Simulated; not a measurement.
Reaction (substitution at a C–C bond): `CC(C)(F)Cl` + `F[SiH]1CN1` → `CN1C[SiH]1F` + `CC(F)Cl`

Gas-phase electronic energies from the program, PBE0-D4/def2-TZVP geometries. CCSD(T)/CBS adds triple-zeta CCSD(T) − MP2 to the extrapolated MP2 energy (def2 sets, frozen cores). Functionals use def2-TZVPP. B3LYP here is the variant with VWN-RPA as its local correlation; programs differ in this.

Is it downhill or uphill in electronic energy at CCSD(T)/CBS, and by how much? (Estimate.)

Computed: Uphill: ΔE = +46.6 kJ/mol.

What do these levels give: BLYP-D4, B97M-V, PBE0-D4, B3LYP-D4, r2SCANh-D4, r2SCAN0-D4, PBE-QIDH, MP2/def2-SVP, CCSD/def2-SVP, MP2/def2-TZVPP, SCS-MP2/def2-TZVPP, HF/def2-QZVPP? (Best estimate.)

The calculation gave: BLYP-D4 34.4, B97M-V 45.5, PBE0-D4 38.5, B3LYP-D4 36.1, r2SCANh-D4 44.0, r2SCAN0-D4 43.7, PBE-QIDH 42.0, MP2/def2-SVP 41.4, CCSD/def2-SVP 38.7, MP2/def2-TZVPP 45.2, SCS-MP2/def2-TZVPP 42.0, HF/def2-QZVPP 35.3 kJ/mol.

Largest T1 diagnostic among the species: 0.012.

Leaving LDA and LC-ωPBE aside and taking each functional with its dispersion term where it has one, the values spread over 11.1 kJ/mol, from BLYP-D4 to B97M-V. LDA lies +5.8 kJ/mol from PBE without D4. In def2-TZVPP, CCSD(T) changes the Hartree–Fock value by +8.6 kJ/mol (the triples alone add +1.3 kJ/mol) and MP2 changes it by +9.6 kJ/mol.

Wall-clock times of runs on species here (8 to 11 atoms): BLYP-D4/def2-TZVPP single point (4 runs), 1.6 to 2 s each; B3LYP-D4/def2-TZVPP single point (4 runs), 3 to 4.5 s each; B97M-V/def2-TZVPP single point (4 runs), 6 to 9.5 s each; PBE0-D4/def2-TZVP vibrational analysis (4 runs), 79 s to 2.4 min each. They ran on 2 to 4 threads of Arm Neoverse V1 or Arm Neoverse V2 (where recorded). Some hosts were shared, and the program was a development build.
